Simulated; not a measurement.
Be2+, 2 electrons, occupied as [He] (the NIST ground configuration).

Calculated with a radial shooting solver on a logarithmic mesh with Libxc functionals: scalar-relativistic Kohn-Sham, SCAN, spin-polarised, spherical densities, finite nucleus; meta-GGA in the generalised Kohn-Sham scheme; Fermi nuclear charge, rms radius 2.519 fm.

Energy parts (hartree):
| part | energy |
|---|---|
| total | -13.66033 |
| kinetic | 13.62740 |
| electron-nucleus | -29.51436 |
| Hartree | 4.54665 |
| exchange-correlation | -2.32003 |

Orbitals (lengths in bohr, moments of r in powers of bohr; <r^-3> diverges for s and p1/2; r(90%) holds 90 % of the orbital's charge):
[
 {"orbital": "1s", "occ.": "2", "eigenvalue (hartree)": "-4.94447", "<r^4>": "0.1447", "r(90%)": "0.747", "<r>": "0.4154", "<r^-3>": "-"}
]

The highest occupied level is 1s at -134.55 eV. Summed over all electrons, <r^2> = 0.4681 bohr^2, which gives a Langevin (diamagnetic) susceptibility term of -0.371 x 10^-6 cm^3/mol. The electron density at the nucleus is 34.86 e/bohr^3 (large components only).

The calculation behind this needed 0.11 s of wall time on one thread (processor not recorded).
